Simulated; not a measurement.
Which isomer of AlFH4SSi gives these data?

These gas-phase data were calculated for one isomer of AlFH4SSi at PBE-D3(BJ)/def2-SVP (harmonic, unscaled wavenumbers; equilibrium rotational constants with average atomic masses):

* rotational constants: 4.086, 1.797, 1.267 GHz
* all wavenumbers above 1500 cm⁻¹: 2610, 2160, 2159, 2143
* dipole moment: 2.18 D (PBE0/def2-TZVPD)

Candidates:

(1) `[F][AlH][S][SiH3]`, a singlet
(2) `[F][Al]([SiH3])[SH]`, a singlet

Question: Which candidate do the data belong to?

Answer: Candidate (2). The band at 2610 cm⁻¹ lies where the S–H stretch is expected; (1) has no mode between 2500 and 2800 cm⁻¹.

The same quantities for all candidates:

|  | rotational constants (GHz) | wavenumbers above 1500 cm⁻¹ | dipole (D) | E above the lowest, PBE-D3(BJ)/def2-SVP (kcal/mol) |
| --- | --- | --- | --- | --- |
| (1) | 4.876, 2.312, 1.598 | 2191, 2188, 2174, 1947 | 0.46 | 0.0 |
| (2) | 4.086, 1.797, 1.267 | 2610, 2160, 2159, 2143 | 2.18 | 8.2 |

Harmonic stretches to hydrogen usually lie a few per cent above observed fundamentals. Each candidate is one conformer. Programs: an electronic-structure code.

Time and hardware: 6 timed runs behind this (inputs of 8 atoms) took 28 s to 3 min of wall time each (median 2.1 min), on one thread of AMD EPYC (Zen 3). Launch command: `dft run input.yaml --threads 1 --pin off --max-ram 2610MiB --events-out events.jsonl --progress --plain --runs-dir runs`. The hosts were shared, and the program was a development build.
